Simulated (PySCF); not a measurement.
The PySCF input, for B(OH)(OMe)(OSiH3) with one Si–H bond (Si10–H12) stretched to 2.4 times its length. The SCF reference is closed-shell RHF, which describes such a broken bond poorly, so its orbital energies, charges and dipole aren't those of the intact molecule:
```python
from pyscf import gto, scf, mcscf
import numpy

mol = gto.M(
    atom='''
B     0.01405389   -0.19131819    0.65694169
O    -0.15877766   -0.40385536    1.99276833
H    -0.86799166    0.10994154    2.37640450
O     0.97625304   -0.83767585   -0.04150329
C     1.86082262   -1.77011336    0.54623472
H     1.68260802   -1.86009923    1.61782411
H     1.71136096   -2.73913662    0.06540493
H     2.88349212   -1.43148692    0.36849819
O    -0.78192185    0.67938671    0.00062438
Si   -0.98120636    1.26279344   -1.49815851
H     0.21799019    1.98597786   -1.92271458
H    -3.71875597    3.39408910   -0.96571251
H    -1.28835196    0.17928889   -2.43212418
''',
    basis='sto-3g',
    verbose=4,
)

mf = scf.RHF(mol)
mf.kernel()
mc = mcscf.CASSCF(mf, 3, 4)
mc.fix_spin_(ss=0.0)
mc.kernel()
occ = numpy.linalg.eigvalsh(mc.fcisolver.make_rdm1(mc.ci, mc.ncas, mc.nelecas))[::-1]
ss = mc.fcisolver.spin_square(mc.ci, mc.ncas, mc.nelecas)[0]
print('natural occupations', occ.round(4), ' <S^2>', round(ss, 4))
```

### Question
Give the SCF-reference Mulliken (on the basis functions themselves) charges in atom order at the level PySCF with CASSCF(4,3)/STO-3G.

### Answer
B1 0.60, O2 -0.41, H3 0.21, O4 -0.36, C5 -0.05, H6 0.08, H7 0.07, H8 0.07, O9 -0.53, Si10 0.82, H11 -0.14, H12 -0.20, H13 -0.14

### Question
Give the total energy at the level CASSCF(4,3)/STO-3G.

### Answer
-573.0036 Eh

### Question
Give the SCF-reference HOMO energy at the level CASSCF(4,3)/STO-3G.

### Answer
-3.43 eV

### Question
Estimate the SCF-reference dipole moment that CASSCF(4,3)/STO-3G returns for this input.

### Answer
2.10 D

### Question
Estimate the SCF-reference HOMO-LUMO gap that CASSCF(4,3)/STO-3G returns for this input.

### Answer
5.44 eV
